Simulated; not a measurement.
Results of a calculation; reference values are marked as such.
Q: Coulomb parameter of the 4d shell of the palladium ion Pd2+ in the model configuration [Kr] 4d7 5s1, as a second difference U = [E(n + 0.5) + E(n - 0.5) - 2 E(n)] / (0.5)^2 with all orbitals relaxed. "Bare": the charge of the atom changes with n. "Screened": the 5s shell takes up the change at fixed total charge, which measures U(4d,4d) + U(5s,5s) - 2 U(4d,5s). Level of theory: scalar-relativistic Kohn-Sham, SCAN, spin-unpolarised, spherical densities, finite nucleus; meta-GGA in the generalised Kohn-Sham scheme; Fermi nuclear charge, rms radius 4.5318 fm (a radial shooting solver on a logarithmic mesh with Libxc functionals). Estimate both.

A: U(bare) = 13.996 eV, U(screened by 5s) = 1.696 eV, against the Slater integral F0(4d,4d) = 18.598 eV with frozen orbitals.

Run times: 5 timed runs behind this needed 0.2 to 0.22 s of wall time each (median 0.21 s), on one thread (processor not recorded).
